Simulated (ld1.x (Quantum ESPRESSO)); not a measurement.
What one change does to a pseudopotential (polonium, TM)

ld1.x (Quantum ESPRESSO) 7.5 input, shortened:

```
&input
   title='Po', zed=84., rel=1, dft='PBE', iswitch=3,
   config='[Xe] 4f14 5d10 6s1 6p5'
 /
 &inputp
   pseudotype=2, tm=.true., lloc=-2, rcloc=1.35,
   nlcc=.true., new_core_ps=.true.
 /
3
6S  1  0   1.00   0.00  1.45  1.45  0.0
6P  2  1   5.00   0.00  2.15  2.15  0.0
5D  3  2  10.00   0.00  1.80  1.80  0.0
 &test
   configts(1)='5d10 6s1 6p5'
 /
```

Change: wave 6s (bound): rc 1.45 bohr becomes 6s (bound): rc 1.20 bohr.

Cutoffs: the cutoffs (Ry, on a coarse ladder) from which the occupation-weighted sum of valence levels, in a spherical-Bessel basis at the reference potential, stays within 10 and 1 mRy of its value at 400 Ry; they do not see the model core or the augmentation charge, which bear on the density cutoff. Errors are all-electron minus pseudo energies relative to the spin-unpolarised reference configuration.

**Question.** Predict the effect on cutoff, ghosts and configuration errors.

**Answer.** Both files keep a bound ghost (s); of the 7 tests that both files solve, the error grows in 6 and shrinks in 1 by more than 15 % and 0.3 meV (median size 13.3 → 139.9 meV).

| quantity | base | changed |
| --- | --- | --- |
| cutoff, loose | 60 Ry | 160 Ry |
| cutoff, tight | 120 Ry | over 300 Ry |
| loose cutoff by channel (10 mRy a level) | s 40 Ry, p 10 Ry, d 50 Ry | s 160 Ry, p 10 Ry, d 50 Ry |
| bound ghosts | s | s |
| error for 5d10 6s2 6p4, meV [ΔE -11.46 eV] | -1.1 | -120 |
| error for 5d10 6s2 6p3, meV [ΔE -2.25 eV] | -22 | -159 |
| error for 5d10 6s2 6p2, meV [ΔE 14.75 eV] | -22 | -183 |
| error for 5d10 6s2 6p3.5, meV [ΔE -7.77 eV] | -13 | -140 |
| error for 5d9 6s2 6p5, meV [ΔE 17.90 eV] | +78 | +36 |
| error for 5d10 6s2 6p1, meV [ΔE 40.26 eV] | -8.4 | -197 |
| error for 5d10 6s0 6p6, meV [ΔE 11.78 eV] | +7.2 | -69 |
| s: phases at 2.34 bohr within 0.05 rad from the reference energy up to (Ry; the scan ends near 5) | 3.7 | 3.2 |
| p: phases at 2.34 bohr within 0.05 rad from the reference energy up to (Ry; the scan ends near 5) | -0.1 | -0.1 |
| d: phases at 2.34 bohr within 0.05 rad from the reference energy up to (Ry; the scan ends near 5) | to the end of the scan | to the end of the scan |

 A true bound ghost makes a file unfit for plane-wave use even where its test errors are small: the radial tests pick states by their node count and pass the ghost by.

The phases are scanned on a grid, which can step over a narrow ghost, so a range of agreement may be shorter than given.

Of two timed runs behind this, the shorter needed 2.2 s of wall time and the longer 2.4 s, on one thread (processor not recorded).
